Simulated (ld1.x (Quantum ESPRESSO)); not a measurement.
**Ga (Z = 31): TM pseudisation with PW91, fully relativistic reference atom.**

Input for ld1.x (Quantum ESPRESSO) 7.5:

```
&input
   title='Ga', zed=31., rel=2, dft='PW91', iswitch=3,
   config='[Ar] 3d10 4s1 4p2', rel_dist='average',
   nld=5, rlderiv=2.55, eminld=-4.0, emaxld=5.0, deld=0.02
 /
 &inputp
   pseudotype=2, tm=.true., lloc=1,
   nlcc=.false.,
   file_pseudopw='Ga.UPF', file_wfcaegen='ae.wfc', file_wfcncgen='nc.wfc', file_beta='beta', file_chi='chi'
 /
3
4S  1  0   1.00   0.00  1.95  1.95  0.0
3D  3  2  10.00   0.00  0.85  0.85  0.0
4P  2  1   2.00   0.00  2.35  2.35  0.0
 &test
   configts(1)='3d10 4s1 4p2'
 /
```

Command:

```bash
ld1.x < Ga.in > Ga.out
```

Output (shortened: banner, matrices, multipoles, cross overlaps and the repeated all-electron block are left out):

```
Program LD1 v.7.5
     --------------------------- All-electron run ----------------------------

     Ga
     dirac relativistic calculation

     atomic number is 31.00
     dft =PW91   lsd =0 sic =0 latt =0  beta=0.20 tr2=1.0E-14
     Exchange-correlation= PW91
                           (   1   4   2   2   0   0   0)
     mesh =1205 r(mesh) = 101.09016 a.u. xmin = -7.00 dx = 0.01250
     1 Ry =  13.60569312 eV, c = 137.03599908

     n l j   nl                  e(Ry)          e(Ha)          e(eV)
     Spin orbit split results
     1 0 0.5 1S 1( 2.00)      -751.9646      -375.9823    -10230.9997
     2 0 0.5 2S 1( 2.00)       -92.8989       -46.4495     -1263.9545
     2 1 0.5 2P 1( 2.00)       -82.2686       -41.1343     -1119.3210
     2 1 1.5 2P 1( 4.00)       -80.2346       -40.1173     -1091.6467
     3 0 0.5 3S 1( 2.00)       -11.0250        -5.5125      -150.0033
     3 1 0.5 3P 1( 2.00)        -7.5891        -3.7946      -103.2556
     3 1 1.5 3P 1( 4.00)        -7.3223        -3.6611       -99.6245
     3 2 1.5 3D 1( 4.00)        -1.5717        -0.7859       -21.3841
     3 2 2.5 3D 1( 6.00)        -1.5376        -0.7688       -20.9204
     4 0 0.5 4S 1( 1.00)        -0.7433        -0.3717       -10.1132
     4 1 0.5 4P 1( 0.67)        -0.2559        -0.1279        -3.4814
     4 1 1.5 4P 1( 1.33)        -0.2459        -0.1230        -3.3459
     Averaged results
     1 0     1S 1( 2.00)      -751.9646      -375.9823    -10230.9997
     2 0     2S 1( 2.00)       -92.8989       -46.4495     -1263.9545
     2 1     2P 1( 6.00)       -80.9126       -40.4563     -1100.8715
     3 0     3S 1( 2.00)       -11.0250        -5.5125      -150.0033
     3 1     3P 1( 6.00)        -7.4112        -3.7056      -100.8349
     3 2     3D 1(10.00)        -1.5513        -0.7756       -21.1059
     4 0     4S 1( 1.00)        -0.7433        -0.3717       -10.1132
     4 1     4P 1( 2.00)        -0.2492        -0.1246        -3.3911

     final scf error:  8.0E-15 reached in  29 iterations

     Etot =   -3888.461043 Ry,   -1944.230522 Ha,  -52905.207678 eV

     Ekin =    3965.608854 Ry,    1982.804427 Ha,   53954.857109 eV
     Encl =   -9377.639524 Ry,   -4688.819762 Ha, -127589.285579 eV
     Eh   =    1675.451055 Ry,     837.725528 Ha,   22795.672903 eV
     Exc  =    -151.881429 Ry,     -75.940714 Ha,   -2066.452112 eV

     normalization and overlap integrals

     s(1S/1S) =  1.000000  <r> =   0.0486  <r2> =    0.0032  r(max) =   0.0319
     s(2S/2S) =  1.000000  <r> =   0.2176  <r2> =    0.0559  r(max) =   0.1833
     s(2P/2P) =  1.000000  <r> =   0.1883  <r2> =    0.0436  r(max) =   0.1446
     s(2P/2P) =  1.000000  <r> =   0.1918  <r2> =    0.0451  r(max) =   0.1482
     s(3S/3S) =  1.000000  <r> =   0.6518  <r2> =    0.4907  r(max) =   0.5647
     s(3P/3P) =  1.000000  <r> =   0.6717  <r2> =    0.5325  r(max) =   0.5647
     s(3P/3P) =  1.000000  <r> =   0.6825  <r2> =    0.5497  r(max) =   0.5718
     s(3D/3D) =  1.000000  <r> =   0.8027  <r2> =    0.8425  r(max) =   0.5305
     s(3D/3D) =  1.000000  <r> =   0.8090  <r2> =    0.8564  r(max) =   0.5371
     s(4S/4S) =  1.000000  <r> =   2.2888  <r2> =    6.0781  r(max) =   1.8748
     s(4P/4P) =  1.000000  <r> =   3.1649  <r2> =   12.0069  r(max) =   2.4073
     s(4P/4P) =  1.000000  <r> =   3.2248  <r2> =   12.4687  r(max) =   2.4683

     ------------------------ End of All-electron run ------------------------

     --------------------- Generating NC pseudopotential ---------------------

      Generating local pot.: lloc=1, j= 0.50, matching radius rcloc =   2.3500

      Generating local pot.: lloc=1, j= 1.50, matching radius rcloc =   2.3500

     Fully relativistic calculation: |psi|^2

     Wfc 4S LC norm =  0.99994611 SC norm =  0.00005132 missing  0.00000258

     Wfc 3D LC norm =  0.99965203 SC norm =  0.00034795 missing  0.00000001

     Wfc 3D LC norm =  0.99965577 SC norm =  0.00034405 missing  0.00000018

      Wfc   4S  rcut= 1.946  Using Troullier-Martins method

      Wfc   3D  rcut= 0.853  Using Troullier-Martins method

      Wfc   3D  rcut= 0.853  Using Troullier-Martins method

     ------------------- End of pseudopotential generation -------------------

     Computing logarithmic derivative in   2.54666
     Message from routine run_pseudo:
     Warning: convergence not achieved
     Computing logarithmic derivative in   2.54666
     Computing the partial wave expansion
     R is outside the sphere for l=    0 j= 0.50
       no projector for channel:   1
       no projector for channel:   1
     R is outside the sphere for l=    2 j= 1.50
     R is outside the sphere for l=    2 j= 2.50

     ---------------------- Testing the pseudopotential ----------------------

     Ga
     dirac relativistic calculation

     atomic number is 31.00   valence charge is 13.00
     dft =PW91   lsd =0 sic =0 latt =0  beta=0.20 tr2=1.0E-14
     mesh =1205 r(mesh) = 101.09016 xmin = -7.00 dx = 0.01250

     n l  j  nl             e AE (Ry)       e PS (Ry)    De AE-PS (Ry)
     3 2 1.5 3D   1( 4.00)       -1.57170       -1.57156       -0.00015
     3 2 2.5 3D   1( 6.00)       -1.53762       -1.53774        0.00012
     1 0 0.5 4S   1( 1.00)       -0.74331       -0.74331        0.00000
     2 1 0.5 4P   1( 0.67)       -0.25588       -0.24916       -0.00672  !
     2 1 1.5 4P   1( 1.33)       -0.24592       -0.24916        0.00324

     eps = 2.1E-10  iter =201

     Etot =   -3888.461043 Ry,   -1944.230522 Ha,  -52905.207678 eV
     Etotps =  -152.841570 Ry,     -76.420785 Ha,   -2079.515501 eV

     Ekin =     234.166660 Ry,     117.083330 Ha,    3185.999712 eV
     Encl =    -270.776477 Ry,    -135.388239 Ha,   -3684.101653 eV
     Ehrt =     142.240870 Ry,      71.120435 Ha,    1935.285633 eV
     Ecxc =     -20.685309 Ry,     -10.342654 Ha,    -281.437963 eV
     Epseu=    -237.787315 Ry,    -118.893657 Ha,   -3235.261230 eV

     ---------------------- End of pseudopotential test ----------------------
```

Note: ghost state, extra bound levels that the all-electron valence spectrum of the same l lacks: s at -1881.6 eV. A true bound ghost makes a file unfit for plane-wave use.

Generation and configuration tests took about 3 s on one core of a shared server CPU.
